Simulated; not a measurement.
The numbers below are computed, except where a source is named.
Eu3+, 60 electrons, occupied as [Kr] 4d10 4f6 5s2 5p5.5 5f0.5 (fractional occupations, a model configuration).

Level of theory: scalar-relativistic Kohn-Sham, BP86, spin-unpolarised, spherical densities, finite nucleus; Fermi nuclear charge, rms radius 5.1115 fm (a radial shooting solver on a logarithmic mesh with Libxc functionals).

Energy parts (Ry):
total: -21685.0860
kinetic: 23229.2541
electron-nucleus: -52695.9826
Hartree: 8266.3622
exchange-correlation: -484.7197

Orbitals (lengths in bohr, moments of r in powers of bohr):
orbital  occ.  eigenvalue (Ry)   <1/r>      <r^2>
1s          2        -3557.758   70.22  0.0006792
2s          2        -586.4594   16.27    0.01068
2p          6        -522.8566   15.23   0.008590
3s          2        -131.1654   5.963    0.07115
3p          6        -111.3657   5.614    0.07128
3d         10        -84.87267   5.327    0.06002
4s          2        -28.16199   2.510     0.3607
4p          6        -21.63855   2.310     0.4070
4d         10        -12.54323   2.033     0.4920
4f          6         -2.73824   1.494     0.9624
5s          2         -5.64075  0.9882      2.015
5p        5.5         -4.00574  0.8492      2.660
5d          0         -2.00495  0.6072      5.082
5f        0.5         -0.79682  0.2697      23.63
6s          0         -1.75861  0.4132      10.84
6p          0         -1.36996  0.3440      15.35

The highest occupied level is 5f at -10.841 eV. The configuration is held as typed, so some empty levels lie below it. The density falls to 0.001 e/bohr^3 at r = 3.59 bohr. The electron density at the nucleus is 6.06e+05 e/bohr^3 (large components only).

Run time: the run behind this needed 0.21 s on one thread (processor not recorded).
